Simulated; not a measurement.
Born–Oppenheimer molecular dynamics of H₃OSeSi (6 atoms, charge -1, multiplicity 1). It starts from a relaxed structure.

Theory: RKS LDA/def2-SVP.

```
ensemble        : NVT, Langevin thermostat
time step       : 0.5 fs
steps asked     : 150
set temperature : 500 K
friction        : 0.05 /fs
seed            : 548656
```

First frame:

```xyz
6
Properties=species:S:1:pos:R:3
O -1.216 -1.413 -0.466
Si -0.551 0.003 -0.375
Se 0.992 0.413 1.411
H 0.296 0.466 -1.574
H -1.405 1.242 -0.032
H 1.884 -0.711 1.036
```

(1) What does the run give?

(2) What happens to the structure?

(3) How do temperature and energy run in time?

Results:

(1) The run went to its last step.

| Item | Value |
| --- | --- |
| steps done | 150 |
| time covered | 75 fs |
| mean temperature over the second half | 459 K |
| spread of the potential energy over the second half | 14.2 meV per atom |
| mean potential energy of the second half above the start | 28.2 meV per atom |

A run of 0.075 ps of so small a system gives no equilibrium averages. Limits of this set-up: an anion without diffuse functions, the dipole of an ion depends on the origin.

(2) The same pairs are bonded in the first frame and the last. Pairs count as bonded within 1.25 times the sum of covalent radii (0.12 Å more for H–H). The details hang on the random start.

(3) 
```
time (fs)  T (K)  potential energy less start (eV)
      0.0    417                             0.000
      3.5    310                             0.086
      7.0    359                             0.124
     10.5    336                             0.158
     14.0    326                             0.125
     17.5    158                             0.166
     21.0    199                             0.176
     24.5    333                             0.181
     28.0    480                             0.132
     31.5    417                             0.169
     35.0    369                             0.110
     38.5    357                             0.067
     42.0    280                             0.065
     45.5    258                             0.190
     49.0    438                             0.189
     52.5    407                             0.156
     56.0    382                             0.290
     59.5    362                             0.340
     63.0    489                             0.229
     66.5    796                             0.140
     70.0    718                             0.078
     73.5    480                             0.111
```

Run time: 2.1 min on 1 thread of Arm Neoverse V2, with other jobs on the host, peak memory 0.1 GiB.
